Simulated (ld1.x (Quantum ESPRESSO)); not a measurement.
**Pseudopotential generation for Er: ultrasoft, Wu–Cohen, scalar-relativistic.**

ld1.x (Quantum ESPRESSO) 7.5 was run on this input:

```
&input
   title='Er', zed=68., rel=1, dft='WC', iswitch=3,
   config='[Xe] 4f12 5d0.5 6s1.5 6p0',
   nld=4, rlderiv=2.95, eminld=-6.0, emaxld=5.0, deld=0.02
 /
 &inputp
   pseudotype=3, tm=.true., lloc=-1, rcloc=2.45,
   nlcc=.true., new_core_ps=.true., rcore=0.95,
   file_pseudopw='Er.UPF', file_wfcaegen='ae.wfc', file_wfcncgen='nc.wfc', file_beta='beta', file_chi='chi', file_wfcusgen='us.wfc'
 /
8
5S  1  0   2.00   0.00  1.75  2.30  0.0
6S  2  0   1.50   0.00  1.75  2.30  0.0
5P  2  1   6.00   0.00  2.20  2.70  0.0
6P  3  1   0.00   0.00  2.20  2.70  0.0
5D  3  2   0.50   0.00  2.55  2.70  0.0
5D  3  2   0.00   0.50  2.55  2.70  0.0
4F  4  3  12.00   0.00  1.30  1.40  0.0
4F  4  3   0.00   0.70  1.30  1.40  0.0
 &test
   configts(1)='4f12 5s2 5p6 5d0.5 6s1.5 6p0'
 /
```

Command:

```bash
ld1.x < Er.in > Er.out
```

The program printed (shortened: banner, matrices, multipoles, cross overlaps and the repeated all-electron block are left out):

```
[... start of the log left out ...]

     ------------------- End of pseudopotential generation -------------------

     Computing logarithmic derivative in   2.96466

       Warning: n=2, l=1 expected 0 nodes, found 1
       Setting wfc to zero for this iteration
       (This warning will only be printed once per wavefunction)

       Zero norm: self consistency problem; state:  3 (l=  1, j=0.0)

       Warning: n=3, l=2 expected 0 nodes, found 1
       Setting wfc to zero for this iteration
       (This warning will only be printed once per wavefunction)

       Zero norm: self consistency problem; state:  4 (l=  2, j=0.0)

       Warning: n=2, l=0 expected 1 nodes, found 2
       Setting wfc to zero for this iteration
       (This warning will only be printed once per wavefunction)

       Zero norm: self consistency problem; state:  5 (l=  0, j=0.0)

     [... 2 repeated lines left out ...]
       (This warning will only be printed once per wavefunction)

       Zero norm: self consistency problem; state:  1 (l=  3, j=0.0)
       Zero norm: self consistency problem; state:  2 (l=  0, j=0.0)
       Zero norm: self consistency problem; state:  3 (l=  1, j=0.0)

 %%%%%%%%%%%%%%%%%%%%%%%%%%%%%%%%%%%%%%%%%%%%%%%%%%%%%%%%%%%%%%%%%%%%%%%%%%%%%%
     Error in routine chargeps (1):
     negative rho
 %%%%%%%%%%%%%%%%%%%%%%%%%%%%%%%%%%%%%%%%%%%%%%%%%%%%%%%%%%%%%%%%%%%%%%%%%%%%%%

     stopping ...
```

The run stopped because the pseudo-density turned negative during the self-consistent test, most likely because a state had been found with a wrong node count and its wave set to zero before.

The run took about 0.74 s on one core of a shared server CPU.
